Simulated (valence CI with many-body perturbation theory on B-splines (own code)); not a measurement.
The numbers below are computed, except where a source is named.
Sg⁹³⁺: what each term of the Hamiltonian does

Method: configuration interaction combined with many-body perturbation theory (CI+MBPT): three valence electrons over a frozen Dirac-Fock core [Ne], radial functions for each j: 11 s, 11 p, 9 d, 7 f, 5 g, 2 h, 1 i, with the one-electron correlation potential Σ1 (screened to all orders), the two-electron term Σ2, the three-electron term Σ3, Breit, model QED; selected single and double excitations, second order for the rest (own B-spline code, finite nucleus).

The last digits are not significant, and no measured levels were compared; by estimate large intervals hold to a few tenths of a per cent, small ones and those within an open d or f shell to about a per cent.

Each rung adds one term. CI alone is the Dirac-Coulomb CI over the frozen core; QED comes last and gives the full result, which names the levels. Energies are above (3s^2 3p1/2) J=1/2 on the same rung, in Ry.

Levels are named by their leading jj configuration (3d3/2^4 stands for four electrons in 3d with j = 3/2), which in mixed levels can hold well under half, so a name can repeat and another be missing. Letters in brackets count levels of one name in rising energy.

| Level | CI alone | Σ1 | Σ2 | Σ3 | Breit | QED | Full |
| --- | --- | --- | --- | --- | --- | --- | --- |
| (3s 3p1/2^2) J=1/2 | 22.60 | -0.033 | -0.013 | +0.002 | +1.303 | -1.185 | 22.68 |
| (3s^2 3p3/2) J=3/2 | 165.00 | +0.045 | +0.020 | -0.001 | -1.791 | -0.012 | 163.26 |
| (3s 3p1/2 3p3/2) J=3/2 [a] | 183.69 | +0.012 | +0.037 | +0.003 | -0.576 | -1.166 | 182.00 |
| (3s 3p1/2 3p3/2) J=5/2 | 186.13 | +0.012 | +0.020 | +0.002 | -0.762 | -1.182 | 184.22 |
| (3s 3p1/2 3p3/2) J=3/2 [b] | 187.74 | +0.013 | +0.010 | 0.000 | -1.074 | -0.882 | 185.81 |
| (3s 3p1/2 3p3/2) J=1/2 | 189.51 | +0.012 | -0.021 | 0.000 | -0.549 | -1.187 | 187.77 |
| (3s^2 3d3/2) J=3/2 | 193.62 | +0.014 | -0.048 | -0.005 | -1.398 | -0.705 | 191.47 |
| (3s 3p1/2 3d3/2) J=3/2 [a] | 208.32 | -0.018 | +0.022 | 0.000 | -0.513 | -1.596 | 206.22 |
| (3s 3p1/2 3d3/2) J=5/2 | 210.99 | -0.017 | +0.003 | -0.002 | -0.797 | -1.554 | 208.62 |
| (3p1/2^2 3p3/2) J=3/2 | 210.86 | -0.020 | -0.014 | +0.001 | +0.167 | -2.033 | 208.96 |
| (3s 3p1/2 3d3/2) J=1/2 | 214.29 | -0.017 | -0.038 | -0.005 | -0.541 | -1.554 | 212.14 |
| (3s 3p1/2 3d3/2) J=3/2 [b] | 216.06 | -0.018 | -0.056 | -0.006 | -0.208 | -1.829 | 213.95 |
| (3s^2 3d5/2) J=5/2 | 223.62 | +0.045 | -0.016 | -0.005 | -2.452 | -0.315 | 220.88 |
| (3p1/2^2 3d3/2) J=3/2 | 235.52 | -0.050 | -0.031 | -0.003 | +0.711 | -2.725 | 233.42 |
| (3s 3p1/2 3d5/2) J=5/2 [a] | 242.71 | +0.012 | -0.002 | -0.005 | -1.186 | -1.485 | 240.04 |
| (3s 3p1/2 3d5/2) J=7/2 | 244.87 | +0.012 | -0.016 | -0.004 | -1.449 | -1.486 | 241.93 |
| (3s 3p1/2 3d5/2) J=5/2 [b] | 245.97 | +0.012 | -0.015 | -0.009 | -1.302 | -1.487 | 243.17 |
| (3s 3p1/2 3d5/2) J=3/2 | 246.12 | +0.011 | -0.027 | -0.005 | -1.142 | -1.495 | 243.46 |
| (3p1/2^2 3d5/2) J=5/2 | 269.57 | -0.021 | -0.051 | -0.005 | +0.047 | -2.660 | 266.88 |

The middle columns are the shifts that each term adds.

**Question.** How does the ionisation energy move along the ladder, and which term matters most?

**Answer.** CI alone 16873, + Σ1 16874, + Σ2 16874, + Σ3 16874, + Breit 16833, + QED 16828 eV. The largest step is Breit, -41 eV. NIST lists 16800 ± 400 eV (theoretical).

The run behind this took 99 s (wall time) on one thread of Arm Neoverse V1. The host was shared with other jobs.
